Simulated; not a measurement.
Species: K V. Configuration: [He] 2s2 2p5.75 3s2 3p3.25 (fractional occupations, a model configuration).

Method: scalar-relativistic Kohn-Sham, exchange-only r2SCAN, spin-unpolarised, spherical densities, finite nucleus; meta-GGA in the generalised Kohn-Sham scheme; Fermi nuclear charge, rms radius 3.4349 fm; computed with a radial shooting solver on a logarithmic mesh with Libxc functionals.

Energy parts (Ry):
part                   energy
total             -1187.37538
kinetic            1195.89327
electron-nucleus  -2757.34835
Hartree             435.51626
exchange            -61.43655

Orbitals (lengths in bohr, moments of r in powers of bohr; <r^-3> diverges for s and p1/2; r(max) is where P^2 peaks):
orbital  occ.  eigenvalue (Ry)      <r>  <r^-3>   r(max)      <r^4>
1s          2        -265.8160  0.08103       -  0.05303  0.0002018
2s          2        -31.55106   0.3835       -   0.3163    0.05392
2p       5.75        -26.04051   0.3465   158.0   0.2613    0.04601
3s          2         -6.70135    1.165       -    1.030      3.705
3p       3.25         -5.28023    1.231   19.49    1.072      4.959
3d          0         -3.18943    1.360   1.676    1.095      9.098
4s          0         -2.17073    2.825       -    2.654      116.5

The highest occupied level is 3p at -71.841 eV. Summed over all electrons, <r^2> = 10.02 bohr^2, which gives a Langevin (diamagnetic) susceptibility term of -7.94 x 10^-6 cm^3/mol.

Time and hardware: the run behind this took 0.05 s on one thread (processor not recorded).
